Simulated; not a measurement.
## Ligand exchange: B(CH3)2Cl + C3H6Cl2 → BH(CH3)2 + C3H5Cl3

Species: B(CH3)2Cl (chlorodimethylborane), singlet; C3H6Cl2 `ClCCCCl`, singlet; BH(CH3)2, singlet; C3H5Cl3 (1,2,3-trichloropropane) `ClCC(Cl)CCl`, singlet. The partners trade Cl for H: B–Cl and C–H bonds give way to B–H and C–Cl.

Shapes, held fixed at every level: PBE0-D4/def2-TZVP. Flexible molecules stand in one conformer, not always the lowest. Programs: an electronic-structure code. The zero-point and thermal change to 298 K, harmonic and unscaled (PBE0-D4/def2-TZVP), is -7.2 kJ/mol.

```
               level                    kind  ΔH(298 K) (kJ/mol)  less CCSD(T)/CBS estimate
    SPW92/def2-TZVPP                     LDA              +158.9                       +0.4
   PBE-D4/def2-TZVPP                     GGA              +158.4                       -0.1
 BHLYP-D4/def2-TZVPP           global hybrid              +161.7                       +3.2
  wB97M-V/def2-TZVPP  range-separated hybrid              +159.6                       +1.1
    CCSD(T)/def2-SVP   coupled cluster or CI              +170.1                      +11.6
  CCSD(T)/def2-TZVPP   coupled cluster or CI              +160.0                       +1.5
CCSD(T)/CBS estimate   coupled cluster or CI              +158.5                        0.0
```

The highest level, CCSD(T)/CBS estimate, gives ΔH(298 K) = +158.5 kJ/mol; the levels span +158.4 to +170.1. The column of differences is taken from that level and isn't an error. No measured value is set beside it here. The CBS estimate extrapolates MP2 from def2-TZVPP and def2-QZVPP and adds CCSD(T) − MP2 in the triple-zeta set, cores frozen.

Run times: 28 of the runs behind this (inputs of 10 to 11 atoms) needed 0.95 s to 2.8 min of wall time each (median 3.7 s), on 2 to 4 threads of AMD EPYC 7R13 or Arm Neoverse V1 (where recorded), plus one NVIDIA H100 GPU for 7 of the runs. Some hosts and some GPUs were shared with other jobs. The program was a development build.
